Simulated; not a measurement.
Question: Charge is removed step by step from the 4d5/2 level of Pm, starting from [Kr] 4d(3/2: 4, 5/2: 6) 4f5 5s2 5p6 6s2. Level of theory: Dirac Kohn-Sham, BLYP, spin-unpolarised, spherical densities, point nucleus; open shells fill j = l - 1/2 first (a radial shooting solver on a logarithmic mesh with Libxc functionals). At the starting occupation the eigenvalue is -120.27 eV. Estimate the energy to remove one whole electron from this level, the eigenvalue at the end, and how far E(n) bends from a straight line.

Answer: Delta-SCF 128.36 eV; final eigenvalue -137.19 eV; the deviation from the straight line is -2.127 eV at 0.5 electron removed, the largest on the grid computed. Slater's transition state (half an electron removed) gives 128.18 eV. Integrating minus the eigenvalue over the occupation (Janak's theorem) gives 128.36 eV. The mean slope of the eigenvalue, de/dn, is 16.9 eV per electron.

Time and hardware: 5 timed runs behind this took 0.21 to 0.22 s of wall time each (median 0.21 s), on one thread (processor not recorded).
